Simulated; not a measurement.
Question: Name a neutral molecule of C, F, O, Te and H with zero-point energy (PBE0-D4/def2-TZVP) between 107 and 123 kJ/mol and HOMO–LUMO gap (PBE/def2-TZVPP) between 3.35 and 3.65 eV (PBE0-D4/def2-TZVP geometry).

Answer: `OC(F)[TeH]` (108.5 kJ/mol, 3.59 eV); `FC1([TeH])CO1` (120.7 kJ/mol, 3.62 eV). Other molecules can fit too; these were computed, each in one conformer that needn't be the lowest.

Wall-clock times of runs on species here: PBE0-D4/def2-TZVP vibrational analysis (2 runs), 65 s to 2 min each. They ran on 2 to 4 threads of AMD EPYC 9R14 or Arm Neoverse V1. Shared hosts; development build.
